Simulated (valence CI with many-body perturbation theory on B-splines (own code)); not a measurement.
Results of a calculation; reference values are marked as such.
# Sg LXXV: what the settings do

Method: relativistic CI+MBPT: four valence electrons over a frozen Dirac-Fock core [Ar] 3d10, a basis of 6 s, 6 p, 5 d, 3 f, 1 g functions for each j, with the one-electron correlation potential Σ1 (screened to all orders), the two-electron term Σ2, the three-electron term Σ3, Breit, model QED; selected single and double excitations, second order for the rest, scaled by the run's own slope (own B-spline code, finite nucleus).

No measured spectrum was set against this ion. As an estimate, large intervals hold to a few tenths of a per cent, small ones and those within an open d or f shell to about a per cent.

The reference run has the lowest level (4s^2 4p1/2^2) J=0 and an ionisation energy of 6463.93 eV. Its largest variational space holds 10000 state functions.

Levels are named by their leading jj configuration (3d3/2^4 stands for four electrons in 3d with j = 3/2), which in mixed levels can hold well under half, so a name can repeat and another be missing.

Changed runs:
A. size limit of the variational space 10000 → 3000; second order for the rest on → off
B. size limit of the variational space 10000 → 1500
C. correlating orbitals by l 3 3 3 2 1 → 4 4 3 0 0; size limit of the variational space 10000 → 1500; second order for the rest on → off
D. box radius (bohr) 1.5281 → 0.32 (bad on purpose)

Excitation energies of the reference run in cm⁻¹, and shifts in cm⁻¹:

```csv
Level,Reference,A,B,C
(4s^2 4p1/2 4p3/2) J=1,5506520,+59,-4.1,+71
(4s^2 4p1/2 4p3/2) J=2,5559990,+265,-12,+824
(4s 4p1/2^2 4p3/2) J=2,7057120,+284,-12,+491
(4s 4p1/2^2 4p3/2) J=1,7242850,+128,-10,+854
(4s^2 4p1/2 4d3/2) J=2,7693150,+325,-12,+1319
(4s^2 4p1/2 4d3/2) J=1,7958360,+141,-13,+2417
(4s^2 4p1/2 4d5/2) J=2,8875970,+449,-15,+1826
(4s^2 4p1/2 4d5/2) J=3,8893990,+350,-12,+2132
(4s 4p1/2^2 4d3/2) J=1,9260910,+47,-5.7,+1043
(4s 4p1/2^2 4d3/2) J=2,9317760,+335,-13,+1898
(4s 4p1/2^2 4d5/2) J=3,10408400,+262,-9.0,+1465
(4s 4p1/2^2 4d5/2) J=2,10517500,+398,-15,+2638
Ionisation energy (eV),6463.93,-6e-05,-3e-05,-0.11
```

Run D: It gave no result. The program said: "need at least one array to concatenate".

Cost: 5 timed runs behind this (1 unconverged or failed) lasted 8.5 to 20 s of wall time each (median 16 s), on one thread of Intel Xeon 6975P-C (Granite Rapids). The hosts were shared with other jobs, which can slow a run.
